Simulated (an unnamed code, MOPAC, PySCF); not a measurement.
Si29H35-vinyl, neutral singlet in the gas phase. 

Cartesian coordinates (Å):
```xyz
69

C     -4.8326    -3.5092     1.1379
C     -3.4888    -3.5707     1.0423
Si    -2.4423    -2.5032    -0.1074
Si    -3.7740    -1.2549    -1.6024
Si    -2.3985     0.2166    -2.8308
Si    -1.1226    -1.2389    -4.1803
Si     0.3292    -2.4867    -2.8016
Si    -1.1545    -3.8430    -1.5637
Si     1.6752    -1.1074    -1.4417
Si     3.0276     0.2741    -2.7927
Si     4.3694     1.7401    -1.5191
Si     2.9943     2.9743    -0.0504
Si     1.7396     4.3357    -1.5140
Si     0.2895     2.9749    -2.7854
Si     1.7759     1.7471    -4.1468
Si    -1.0667     1.5854    -1.4465
Si    -2.4615     2.9152    -0.0860
Si    -1.2363     4.2853     1.3941
Si     0.2400     2.9375     2.6485
Si    -1.2231     1.6626     3.9923
Si    -2.4420     0.1812     2.6181
Si    -3.8136     1.6378     1.3676
Si    -1.0610    -1.1423     1.2398
Si     0.2941    -2.5127     2.5994
Si     1.7293    -1.2606     3.9925
Si     2.9828     0.2343     2.6633
Si     4.3760    -1.2062     1.4170
Si     3.0471    -2.4578    -0.0785
Si     1.7959    -3.8473     1.3612
Si     1.6299     1.5974     1.2933
Si     0.2996     0.2368    -0.0883
H     -5.4313    -2.8175     0.5192
H     -5.3974    -4.1472     1.8397
H     -2.9427    -4.2800     1.6933
H     -4.3787    -2.2325    -2.5833
H     -4.9079    -0.5371    -0.9214
H     -3.2588     1.1012    -3.7043
H     -2.0836    -2.2121    -4.8220
H     -0.3946    -0.5156    -5.2795
H      1.2270    -3.3510    -3.6576
H     -2.1064    -4.4764    -2.5517
H     -0.4470    -4.9535    -0.8354
H      3.9072    -0.5964    -3.6609
H      5.4828     1.0267    -0.8028
H      4.9935     2.7249    -2.4802
H      3.8512     3.8411     0.8439
H      1.0142     5.4393    -0.7946
H      2.7134     4.9727    -2.4777
H     -0.5976     3.8411    -3.6502
H      1.0753     1.0416    -5.2750
H      2.7489     2.7330    -4.7503
H     -3.3328     3.7737    -0.9744
H     -2.2222     4.8920     2.3651
H     -0.5330     5.4111     0.6872
H      1.1096     3.8104     3.5245
H     -2.2128     2.6243     4.6080
H     -0.5078     0.9590     5.1128
H     -3.2999    -0.7246     3.4708
H     -4.9157     0.9152     0.6429
H     -4.4550     2.6013     2.3389
H     -0.5943    -3.3962     3.4467
H      0.9914    -0.5652     5.1030
H      2.7069    -2.2271     4.6197
H      3.8282     1.1198     3.5504
H      4.9957    -2.1828     2.3892
H      5.4921    -0.4733     0.7252
H      3.9317    -3.3048    -0.9647
H      1.1087    -4.9669     0.6288
H      2.7634    -4.4635     2.3447
```
Charge 0, spin multiplicity 1.

All levels are single points at this geometry (PBE-D3(BJ)/def2-SVP); Pople sets use spherical d functions. Orbital energies aren't observables, and empty levels follow the basis.

```csv
level,HOMO (eV),LUMO (eV),gap (eV),dipole (D),"vertical IE, Delta-SCF (eV)"
B3LYP-D3(BJ)/def2-SVP in the unnamed code,-6.84,-1.75,5.09,1.00,7.85
CAM-B3LYP-D3(BJ)/def2-SVP in the unnamed code,-8.11,-0.63,7.48,0.97,–
PBE-D3(BJ)/def2-SVP in the unnamed code,-6.09,-2.39,3.70,1.02,7.45
HF/STO-3G in PySCF,-6.24,7.65,13.89,0.34,–
AM1 in MOPAC,-9.50,-1.77,7.72,0.54,–
PM3 in MOPAC,-8.33,-2.75,5.57,0.43,–
PM6 in MOPAC,-8.43,-2.42,6.01,1.34,–
PM7 in MOPAC,-9.27,-0.63,8.63,0.60,–
```

The unnamed code is a quantum-chemistry and plane-wave program.
